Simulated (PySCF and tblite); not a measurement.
The numbers below are computed, except where a source is named.
5 regioisomers of C₈H₅BrO:

| isomer | SMILES |
| --- | --- |
| A | [Br:1][c:2]1[cH:3][cH:4][cH:5][c:6]2[o:7][cH:8][cH:9][c:10]12 |
| B | [Br:1][c:2]1[cH:3][cH:4][c:5]2[cH:6][cH:7][o:8][c:9]2[cH:10]1 |
| C | [Br:1][c:2]1[cH:3][cH:4][cH:5][c:6]2[cH:7][cH:8][o:9][c:10]12 |
| D | [Br:1][c:2]1[cH:3][cH:4][c:5]2[o:6][cH:7][cH:8][c:9]2[cH:10]1 |
| E | [Br:1][c:2]1[cH:3][c:4]2[cH:5][cH:6][cH:7][cH:8][c:9]2[o:10]1 |

Each isomer is a Boltzmann average at 298.15 K over at most 2 conformers: GFN2-xTB geometries, energies PBE0/pcSseg-1 (D3(BJ) added where defined), GIAO shieldings PBE0/pcSseg-1, GFN2-xTB thermal terms. Programs: PySCF with density fitting and tblite.

Question: What shifts does each isomer give (ppm)?

Answer: 
A: ¹H (against TMS): 7.78 (H8, 1H), 7.72 (H3, 1H), 7.63 (H5, 1H), 7.55 (H4, 1H), 7.26 (H9, 1H). ¹³C (against TMS): 160.6 (C6), 151.2 (C8), 136.1 (C10), 136.1 (C2), 132.1 (C3), 128.9 (C4), 115.6 (C5), 113.9 (C9).

B: ¹H (against TMS): 7.92 (H4, 1H), 7.92 (H10, 1H), 7.73 (H7, 1H), 7.70 (H3, 1H), 7.02 (H6, 1H). ¹³C (against TMS): 160.6 (C9), 151.2 (C7), 138.9 (C2), 133.2 (C5), 132.2 (C3), 126.2 (C4), 120.8 (C10), 113.3 (C6).

C: ¹H (against TMS): 7.88 (H5, 1H), 7.83 (H8, 1H), 7.78 (H3, 1H), 7.53 (H4, 1H), 7.07 (H7, 1H). ¹³C (against TMS): 158.4 (C10), 151.4 (C8), 135.4 (C6), 132.9 (C3), 128.8 (C4), 126.2 (C2), 124.9 (C5), 113.9 (C7).

D: ¹H (against TMS): 8.11 (H10, 1H), 7.76 (H7, 1H), 7.72 (H3, 1H), 7.68 (H4, 1H), 7.00 (H8, 1H). ¹³C (against TMS): 159.5 (C5), 152.0 (C7), 137.7 (C2), 135.7 (C9), 132.3 (C3), 129.5 (C10), 117.6 (C4), 112.8 (C8).

E: ¹H (against TMS): 7.91 (H5, 1H), 7.68 (H8, 1H), 7.60 (H7, 1H), 7.58 (H6, 1H), 7.06 (H3, 1H). ¹³C (against TMS): 161.5 (C9), 152.5 (C2), 134.8 (C4), 128.5 (C6), 128.5 (C7), 124.9 (C5), 116.2 (C8), 115.7 (C3).

Spin–orbit effects of the heavy atoms on shieldings are missing. At a carbon that bears Br the missing effect is some 10 ppm, beside I tens of ppm. Shifts are unscaled: against experiment ¹³C can be off by 15 ppm or more and ¹H by 0.8 ppm.

The calculation behind this (15 atoms in its input) took 6.8 min on one thread of Intel Xeon at 2.8 GHz, with a peak memory of 1.1 GiB. The host was shared with other jobs, which can slow a run.
